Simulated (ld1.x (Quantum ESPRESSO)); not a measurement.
**Scattering properties, TM semilocal potential for Ag (Z = 47)**

```
Element                 : Ag (Z = 47)
Generator               : ld1.x (Quantum ESPRESSO) 7.5
Type                    : norm-conserving Troullier–Martins (semilocal form)
Functional              : LDA (PZ)
Relativity              : scalar-relativistic
Frozen core             : [Ar] 3d10
Valence charge          : 19
Reference configuration : 4s2 4p6 4d10 5s1 5p0
Partial waves           : 4p (bound): rc 1.10 bohr; 4d (bound): rc 1.55 bohr; 4s (bound): rc 1.10 bohr
Local potential         : the s channel
Core correction         : Bessel-smoothed model core, default radius (core density twice the valence density)
```

Occupied shells without a wave of their own: 5s. They enter only through the test configuration that unscreens the potential, and ld1.x also counts them in the model core charge.

The phase is arctan(r·u′/u) with u = r·R(r), unwrapped; energies in Ry, scanned from -9 to 5 Ry. A pole is an energy at which the radial function vanishes at the test radius. The pseudo phase is shifted by a multiple of π to meet the all-electron one at the reference energy, and phase errors are pseudo minus all-electron; the curves can meet again beyond the range given. Levels narrower than the energy grid can be missing from the lists of poles.

Problem. For each channel, where are the poles, and over which energies does the pseudopotential scatter like the atom?

Solution.

```tsv
channel	radius (bohr)	reference energy (Ry)	poles, all-electron	poles, pseudo	unbroken range about the reference energy with phases within 0.05 rad	phase error 1 Ry above the reference energy (rad)
s	1.70	-6.99	-6.55	-6.55	below 0.3	-0.001
p	1.70	-4.31	-3.57	-3.57	below 3.0	-0.000
d	1.70	-0.56	1.14	1.15	the whole range	+0.001
```

ld1.x takes every shell without a wave as core, so the model core holds the 5s electrons as well and exchange and correlation see them twice. This cancels in the reference configuration, but the file is broken for other ones, and its errors say nothing about a proper core correction.

Phases in the s channel:

```
E (Ry)  all-electron  pseudo
 -9.00         1.272   1.272
 -8.76         1.252   1.251
 -8.52         1.224   1.223
 -8.28         1.184   1.183
 -8.04         1.119   1.118
 -7.80         0.995   0.993
 -7.56         0.681   0.677
 -7.32        -0.322  -0.325
 -7.08        -1.183  -1.183
 -6.84        -1.446  -1.446
 -6.60        -1.556  -1.556
 -6.36        -1.616  -1.617
 -6.12        -1.655  -1.656
 -5.88        -1.683  -1.684
 -5.64        -1.705  -1.706
 -5.40        -1.723  -1.724
 -5.16        -1.738  -1.739
 -4.92        -1.752  -1.753
 -4.68        -1.764  -1.766
 -4.44        -1.776  -1.778
 -4.20        -1.787  -1.789
 -3.96        -1.798  -1.800
 -3.72        -1.809  -1.812
 -3.48        -1.821  -1.823
 -3.24        -1.832  -1.835
 -3.00        -1.844  -1.848
 -2.76        -1.856  -1.861
 -2.52        -1.869  -1.875
 -2.28        -1.883  -1.890
 -2.04        -1.899  -1.906
 -1.80        -1.915  -1.923
 -1.56        -1.933  -1.943
 -1.32        -1.952  -1.964
 -1.08        -1.974  -1.988
 -0.84        -1.998  -2.016
 -0.60        -2.026  -2.047
 -0.36        -2.057  -2.083
 -0.12        -2.093  -2.125
  0.12        -2.135  -2.175
  0.36        -2.184  -2.234
  0.60        -2.242  -2.307
  0.84        -2.312  -2.396
  1.08        -2.397  -2.505
  1.32        -2.500  -2.641
  1.56        -2.626  -2.807
  1.80        -2.777  -3.001
  2.04        -2.954  -3.215
  2.28        -3.150  -3.432
  2.52        -3.353  -3.632
  2.76        -3.546  -3.805
  3.00        -3.718  -3.948
  3.24        -3.865  -4.064
  3.48        -3.986  -4.157
  3.72        -4.085  -4.233
  3.96        -4.167  -4.296
  4.20        -4.234  -4.348
  4.44        -4.291  -4.392
  4.68        -4.338  -4.429
  4.92        -4.378  -4.461
```

Run time: the calculation behind this took 1.8 s on one thread (processor not recorded).
